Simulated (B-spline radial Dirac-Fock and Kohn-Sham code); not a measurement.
Model: Dirac-Fock energy differences between relaxed states, corrected for Breit and QED terms. Program: a B-spline atomic structure program. Free atoms and ions in their tabulated ground configurations, energies from the vacuum level.

Question: Order these levels by binding energy, lowest first.
A. Db⁴⁺ 5p1/2
B. Cl⁵⁺ 2p3/2
C. W 4p1/2
D. Sg 5d3/2
E. Th²⁺ 5s
F. U³⁺ 5p1/2

Answer: D (224.0 eV), F (291.0 eV), B (298.4 eV), E (315.4 eV), C (505.9 eV), A (526.0 eV).

Values without a named source are computed, but for edge energies of neutral atoms, which are taken from tables.
